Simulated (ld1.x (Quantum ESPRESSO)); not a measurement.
## LDA (PZ) RRKJ dataset for Es (Z = 99), scalar-relativistic all-electron reference.

* Element: Es (Z = 99)
* Generator: ld1.x (Quantum ESPRESSO) 7.5
* Type: norm-conserving RRKJ (Kleinman–Bylander form)
* Functional: LDA (PZ)
* Relativity: scalar-relativistic
* Frozen core: [Xe] 4f14 5d10 6s2
* Valence charge: 19
* Reference configuration: 5f11 6p6 6d0 7s1.5 7p0 (charge +0.5)
* Partial waves: 6p (bound): rc 2.00 bohr; 6d (bound, empty): rc 3.80 bohr; 5f (bound): rc 1.10 bohr; 7s (bound): rc 2.80 bohr
* Local potential: the s channel
* Core correction: none
* rho0: 0.01

(1) Estimate the cutoffs (Ry, on a coarse ladder) from which the occupation-weighted sum of valence levels, in a spherical-Bessel basis at the reference potential, stays within 10 and 1 mRy of its value at 400 Ry.

(2) What does a ghost test show?

(3) Which valence shell sets the plane-wave cutoff?

(4) Tests: 5f11 6p6 6d0 7s2 7p0; 5f11 6p6 6d0 7s1 7p0; 5f11 6p6 6d0 7s0 7p0; 5f9 6p6 6d0 7s0 7p0; 5f11 6p6 6d0 7s1 7p1; 5f11 6p6 6d0.5 7s1.5 7p0; 5f11 6p5 6d0 7s2 7p0. Which has the largest error in its energy relative to the reference configuration, and how large is it?

Results:

(1) 160 Ry and 200 Ry.

(2) No extra level below or beside the all-electron valence levels (p, d, f, s tested).

(3) 5f: its level needs 160 Ry to come within 1 mRy, against 35 Ry for 6p.

(4) 5f9 6p6 6d0 7s0 7p0, with -1925 meV (all-electron minus pseudo) on +85.76 eV.

Cost: the run behind this took 3.1 s on one thread (processor not recorded).
